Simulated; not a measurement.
A geometry optimisation was started from the structure below. Cl2H4O2Si2 (intended: SMILES O[Si@H](Cl)O[SiH2]Cl), torsions set: Cl3-Si2-O4-Si5 = 0 deg, Si2-O4-Si5-Cl6 = -60 deg, H7-O1-Si2-Cl3 = 180 deg.

```xyz
10

O      0.1072    -0.2523     2.4503
Si     0.4495    -0.6682     0.8186
Cl     2.0291     0.5053     0.0873
O     -0.9645    -0.5093    -0.1586
Si    -0.6059     0.5858    -1.4429
Cl    -0.0653     2.4488    -0.6522
H     -0.6406    -0.8479     2.7083
H      0.8791    -2.0739     0.7790
H      0.5361     0.0580    -2.2036
H     -1.7247     0.7537    -2.3862
```
Charge 0, spin multiplicity 1.

Level of theory: PBE0/def2-TZVP, restricted.

After 49 energy evaluations the energy has fallen by 117.1 kJ/mol and the intended bonds are there. The end point (C1): minimum. The set torsions now read -52, -38, 58°.

Final geometry:
```xyz
10

O     -0.1909    -0.4413     2.1787
Si     0.5413    -1.0116     0.8491
Cl     2.4586    -0.2924     0.7185
O     -0.2339    -0.5870    -0.5178
Si    -0.6001     0.6594    -1.4957
Cl    -0.9788     2.3352    -0.3631
H     -0.2672     0.5073     2.3005
H      0.5664    -2.4730     0.9534
H      0.5351     0.9763    -2.3848
H     -1.8304     0.3272    -2.2386
```

Bonds are judged by distance (1.2 times the sum of covalent radii, 1.32 for bridging hydrogen, 1.5 where pieces are held stiffly; atoms across a flat four-ring of two O, N, S or halogen bridges, and doubly bridged s-block atoms, are not joined).
